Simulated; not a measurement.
The numbers below are computed, except where a source is named.
The fermium ion Fm+, 99 electrons, occupied as [Rn] 5f12 6f1 (not the ground configuration). Code: a radial shooting solver on a logarithmic mesh with Libxc functionals. Model: Dirac Kohn-Sham, PBEsol, spin-unpolarised, spherical densities, finite nucleus; open shells are shared between the two j in proportion to 2j + 1; Fermi nuclear charge, rms radius 5.89 fm (estimated from 0.836 A^(1/3) + 0.57 fm).

Unscreened Slater integrals over Kohn-Sham orbitals (eV). Large and small components are both included.

\begin{tabular}{lr}
integral & value \\ \hline
F0(6f7/2,6f7/2) & 2.7805 \\
F2(6f7/2,6f7/2) & 1.5682 \\
F4(6f7/2,6f7/2) & 1.0540 \\
F6(6f7/2,6f7/2) & 0.78237 \\
F0(6f7/2,6f5/2) & 2.7847 \\
F2(6f7/2,6f5/2) & 1.5691 \\
F4(6f7/2,6f5/2) & 1.0540 \\
G2(6f7/2,6f5/2) & 1.5691 \\
G4(6f7/2,6f5/2) & 1.0540 \\
G6(6f7/2,6f5/2) & 0.78223 \\
F0(6f7/2,5f7/2) & 3.4792 \\
F2(6f7/2,5f7/2) & 0.15397 \\
F4(6f7/2,5f7/2) & 0.034701 \\
F6(6f7/2,5f7/2) & 0.018627 \\
G0(6f7/2,5f7/2) & 0.028245 \\
G2(6f7/2,5f7/2) & 0.026370 \\
G4(6f7/2,5f7/2) & 0.019115 \\
G6(6f7/2,5f7/2) & 0.014503 \\
F0(6f7/2,5f5/2) & 3.4803 \\
F2(6f7/2,5f5/2) & 0.14465 \\
F4(6f7/2,5f5/2) & 0.032345 \\
G2(6f7/2,5f5/2) & 0.025911 \\
G4(6f7/2,5f5/2) & 0.018678 \\
G6(6f7/2,5f5/2) & 0.014162 \\
F0(6f5/2,6f5/2) & 2.7890 \\
F2(6f5/2,6f5/2) & 1.5701 \\
F4(6f5/2,6f5/2) & 1.0542 \\
F0(6f5/2,5f7/2) & 3.4883 \\
F2(6f5/2,5f7/2) & 0.15206 \\
F4(6f5/2,5f7/2) & 0.032306 \\
G2(6f5/2,5f7/2) & 0.022101 \\
G4(6f5/2,5f7/2) & 0.016182 \\
G6(6f5/2,5f7/2) & 0.012311 \\
F0(6f5/2,5f5/2) & 3.4892 \\
F2(6f5/2,5f5/2) & 0.14240 \\
F4(6f5/2,5f5/2) & 0.029742 \\
G0(6f5/2,5f5/2) & 0.022573 \\
G2(6f5/2,5f5/2) & 0.021372 \\
G4(6f5/2,5f5/2) & 0.015590 \\
F0(5f7/2,5f7/2) & 22.044 \\
F2(5f7/2,5f7/2) & 10.743 \\
F4(5f7/2,5f7/2) & 6.9621 \\
F6(5f7/2,5f7/2) & 5.0950 \\
F0(5f7/2,5f5/2) & 22.435 \\
F2(5f7/2,5f5/2) & 10.954 \\
F4(5f7/2,5f5/2) & 7.1064 \\
G2(5f7/2,5f5/2) & 10.935 \\
G4(5f7/2,5f5/2) & 7.0966 \\
G6(5f7/2,5f5/2) & 5.1970 \\
F0(5f5/2,5f5/2) & 22.844 \\
F2(5f5/2,5f5/2) & 11.186 \\
F4(5f5/2,5f5/2) & 7.2680 \\
\end{tabular}

The run behind this took 0.29 s of wall time on one thread (processor not recorded).
